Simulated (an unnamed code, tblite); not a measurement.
Cost and result up the ladder for Al(PF3)H3 (AlPH3F3) (8 atoms). Charge 0, multiplicity 1. Geometry: PBE0-D4/def2-SVP.

| atom | x (Å) | y (Å) | z (Å) |
| --- | --- | --- | --- |
| Al1 | 0.407 | 0.319 | 1.405 |
| P2 | -0.269 | -0.221 | -0.949 |
| F3 | 0.177 | -1.598 | -1.572 |
| F4 | 0.205 | 0.750 | -2.097 |
| F5 | -1.810 | -0.275 | -1.271 |
| H6 | -0.287 | 1.756 | 1.354 |
| H7 | 1.969 | 0.187 | 1.108 |
| H8 | -0.391 | -0.918 | 2.022 |

The unnamed code on 4 threads of Intel Xeon on a shared host; xTB runs through tblite. Times are rough, summed over both states, and most runs start from the orbitals of an earlier one. PBE0-D4/def2-TZVP serves as the yardstick here, not as an exact answer. The other state is a triplet.

The xTB rows come from tblite. HOMO above LUMO, or a gap near zero within one spin, warns that the state may not be the lowest or that an electron is smeared out.

xTB has no spin-polarisation term.

| level | functions | wall time | vertical triplet (eV) | difference from PBE0-D4/def2-TZVP (eV) | remarks |
| --- | --- | --- | --- | --- | --- |
| GFN2-xTB | 33 | – | 5.14 | -0.90 | – |
| GFN1-xTB | 36 | – | 6.35 | 0.31 | – |
| PBE-D4/def2-TZVP | 185 | 14 s | 5.70 | -0.34 | gap within one spin near zero (triplet) |
| PBE0-D4/def2-TZVP (with forces) | 185 | 30 s | 6.04 | 0.00 | – |
